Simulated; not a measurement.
Problem. Fm, configuration [Rn] 5f9.5 6d2.5 7s2 (fractional occupations, a model configuration). Method: Dirac Kohn-Sham, PBEsol, spin-unpolarised, spherical densities, finite nucleus; open shells are shared between the two j in proportion to 2j + 1; Fermi nuclear charge, rms radius 5.89 fm (estimated from 0.836 A^(1/3) + 0.57 fm); computed with a radial shooting solver on a logarithmic mesh with Libxc functionals. Some entries of the table are withheld. Estimate them.

orbital,occ.,eigenvalue (eV),<r^2> (bohr^2)
1s1/2,2,-142106.6,0.0002053
2s1/2,2,-27432.05,0.002979
2p1/2,2,-26574.50,0.002005
2p3/2,4,-20731.54,0.003160
3s1/2,2,-7113.777,0.01935
3p1/2,2,-6711.525,(1)
3p3/2,4,-5336.213,(2)
3d3/2,4,-4700.986,0.01723
3d5/2,6,-4436.636,0.01880
4s1/2,2,-1906.067,0.08822
4p1/2,2,-1718.117,0.08692
4p3/2,4,-1344.626,0.1126
4d3/2,4,-1047.215,0.1096
4d5/2,6,-980.8899,0.1174
4f5/2,6,-588.9179,0.1061
4f7/2,8,-570.4893,0.1097
5s1/2,2,(3),0.3596
5p1/2,2,-370.2291,0.3825
5p3/2,4,-272.9545,0.4952
5d3/2,4,-158.3872,0.5949
5d5/2,6,-143.8786,0.6402
6s1/2,2,-69.2033,1.680
6p1/2,2,-45.0461,2.054
6p3/2,4,-28.5548,2.908
5f5/2,4.07143,-17.4640,1.238
5f7/2,5.42857,-15.2418,1.314
7s1/2,2,-5.5714,13.14
6d3/2,1,-3.5866,7.925
6d5/2,1.5,-2.6792,9.532

Solution. 
(1) 3p1/2 <r^2> (bohr^2): 0.01719
(2) 3p3/2 <r^2> (bohr^2): 0.02321
(3) 5s1/2 eigenvalue (eV): -448.1978

Timing: the run behind this needed 0.28 s of wall time on one thread (processor not recorded).
